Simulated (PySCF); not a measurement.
## The 12-electron isoelectronic series, non-relativistic

All values are computed (PySCF 2.14, energy differences of UHF-based or UKS calculations, no spin-orbit coupling). Each ion has its own even-tempered basis scaled to its charge (16s10p4d4f for the first); frozen: 1s2. Ionisation energies in eV, correlation energies of the ion in mhartree.

```
  ion  configuration      UHF      LDA      PBE     PBE0   r2SCAN  MP2 (outer shells)  CCSD (outer shells)  E_corr MP2  E_corr CCSD(T)  NIST (with spin-orbit, Breit and QED)
Th⁷⁸⁺  [Ne] 3s2 (1S)  10039.2  10044.7  10049.6  10047.3  10037.7             10045.7              10048.4      -557.2          -659.4                        11340 ± 120 (t)
 U⁸⁰⁺  [Ne] 3s2 (1S)  10538.5  10544.0  10549.1  10546.7  10536.9             10545.0              10547.8      -560.8          -665.4                        11990 ± 150 (t)
Pu⁸²⁺  [Ne] 3s2 (1S)  11049.5  11055.0  11060.2  11057.8  11047.8             11056.1              11059.0      -567.1          -673.9                        12660 ± 170 (t)
Am⁸³⁺  [Ne] 3s2 (1S)  11309.7      n/a      n/a      n/a      n/a             11316.4              11319.3         n/a          -676.7                        13000 ± 190 (t)
Cm⁸⁴⁺  [Ne] 3s2 (1S)  11572.5  11578.2  11583.5  11581.1  11570.7             11579.3              11582.2      -571.6          -681.4                        13350 ± 200 (t)
Cf⁸⁶⁺  [Ne] 3s2 (1S)  12108.0  12113.7  12119.2  12116.7  12106.1             12114.9              12117.9      -575.6          -688.1                        14080 ± 240 (t)
Fm⁸⁸⁺  [Ne] 3s2 (1S)  12655.5  12661.3  12667.0  12664.4  12653.6             12662.6              12665.6      -579.7          -694.8                        14800 ± 300 (t)
No⁹⁰⁺  [Ne] 3s2 (1S)  13214.7  13220.6  13226.4  13223.8  13212.7             13221.9              13225.1      -586.0          -703.3                        15600 ± 300 (t)
Rf⁹²⁺  [Ne] 3s2 (1S)  13786.4  13792.3  13798.3  13795.6  13784.4             13793.7              13796.9      -590.4          -710.5                        16400 ± 400 (t)
Sg⁹⁴⁺  [Ne] 3s2 (1S)  14370.2  14376.2  14382.3  14379.6  14368.1             14377.7              14380.9      -594.6          -717.3                        17300 ± 400 (t)
```

Each ion has its own basis, so a series isn't perfectly smooth.

NIST values marked (s) are semi-empirical, (t) theoretical. Open shells are high-spin determinants of the terms that Hund's rules give.

All relativistic terms are absent from the calculated values; where these lie close to NIST, scalar and spin-orbit shifts of opposite sign can cancel.
